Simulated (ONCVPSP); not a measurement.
PBEsol ONCV dataset for Tb, scalar-relativistic all-electron reference.

- Element: Tb
- Generator: ONCVPSP 4.0.1
- Type: optimised norm-conserving Vanderbilt (ONCV)
- Functional: PBEsol
- Relativity: scalar-relativistic
- Frozen core: [Kr] 4d10 4f8
- Valence charge: 11
- Reference configuration: 5s2 5p6 5d1 6s1 (charge +1)
- Partial waves: 5s+6s: rc 2.30 bohr, ncon 5, nbas 9, qcut 5.1 1/bohr, 2 projectors; 5p: rc 1.80 bohr, ncon 3, nbas 6, qcut 6 1/bohr, 2 projectors, debl 1.55 Ha; 5d: rc 1.80 bohr, ncon 4, nbas 8, qcut 6.2 1/bohr, local; f scattering state at 0.43 Ha: rc 2.15 bohr, ncon 3, nbas 8, qcut 4.5 1/bohr, 2 projectors, debl 3.5 Ha
- Local potential: the d channel
- Core correction: polynomial model core, fcfact 0.55

All-electron outer shells of the reference configuration (PBEsol, scalar-relativistic, ld1.x):

```
shell  level (eV)  outermost node (bohr)  outermost maximum (bohr)
   5s      -57.72                   0.64                      1.18
   5p      -34.31                   0.69                      1.33
   4f      -15.42                      –                      0.55
   6s       -9.42                   1.57                      3.16
   5d       -8.37                   0.77                      1.89
```

(1) Estimate the cutoffs (Ha) at which the residual kinetic energy of the hardest occupied pseudo-wave falls to 1 and 0.1 mHa per electron.

(2) What does a ghost test show?

(3) Which valence shell sets the plane-wave cutoff?

(4) Tests: 5s2 5p6 5d1 6s2; 5s2 5p6 5d1 6s0; 5s2 5p6 5d0 6s0; 5s2 5p6 5d1 6s1 6p1. Which has the largest error in its energy relative to the reference configuration, and how large is it?

Results:

(1) 13 Ha and 17 Ha. The cutoffs count occupied waves only; projector 2 of the f channel, the hardest unoccupied one, needs 120 Ha at the loose tolerance.

(2) No bound ghost flagged; no localised positive-energy state flagged.

(3) 5p: 13 Ha for 1 mHa per electron, against 10 Ha for 5s.

(4) 5s2 5p6 5d0 6s0, with -113 meV (all-electron minus pseudo) on +32.05 eV.

Time and hardware: the ONCVPSP run behind this took 7.4 s of wall time on one thread (processor not recorded).
